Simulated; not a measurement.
The numbers below are computed, except where a source is named.
Task: The mean radii <r> (bohr) of the occupied orbitals of an atom or ion are listed with their occupations. Level of theory: scalar-relativistic Kohn-Sham, PBEsol, spin-polarised, spherical densities, point nucleus (a radial shooting solver on a logarithmic mesh with Libxc functionals).

| orbital | occ. | <r> |
|---|---|---|
| 1s down | 1 | 0.01342 |
| 1s up | 1 | 0.01342 |
| 2s up | 1 | 0.05635 |
| 2s down | 1 | 0.05635 |
| 2p up | 3 | 0.05270 |
| 2p down | 3 | 0.05270 |
| 3s up | 1 | 0.1454 |
| 3s down | 1 | 0.1454 |
| 3p up | 3 | 0.1500 |
| 3p down | 3 | 0.1500 |
| 3d up | 5 | 0.1365 |
| 3d down | 5 | 0.1365 |
| 4s up | 1 | 0.3146 |
| 4s down | 1 | 0.3146 |
| 4p up | 3 | 0.3395 |
| 4p down | 3 | 0.3395 |
| 4d up | 5 | 0.3521 |
| 4d down | 5 | 0.3521 |
| 4f up | 7 | 0.3474 |
| 4f down | 7 | 0.3473 |
| 5s up | 1 | 0.6529 |
| 5s down | 1 | 0.6519 |
| 5p up | 3 | 0.7362 |
| 5p down | 3 | 0.7346 |
| 5d up | 5 | 0.8629 |
| 5d down | 5 | 0.8605 |
| 6s up | 1 | 1.433 |
| 6s down | 1 | 1.438 |
| 6p up | 3 | 1.763 |
| 6p down | 3 | 1.775 |
| 5f up | 4 | 1.372 |
| 6d up | 1 | 2.687 |
| 6f up | 2 | 10.23 |

Name the element and its charge. Open shells, if any, are filled with parallel spins first.

Result: Z = 93, neptunium, charge 0: Np in [Rn] 5f4 6d1 6f2. The 1s radius gives Z: for a bare nucleus <r> = (2 gamma + 1)/(2Z) with gamma = sqrt(1 - (Z/c)^2), 0.01327 bohr for Z = 93, and screening makes it slightly larger (0.01342 here). The occupations add up to 93, and the charge is Z minus that.

The run behind this took 0.31 s on one thread (processor not recorded).
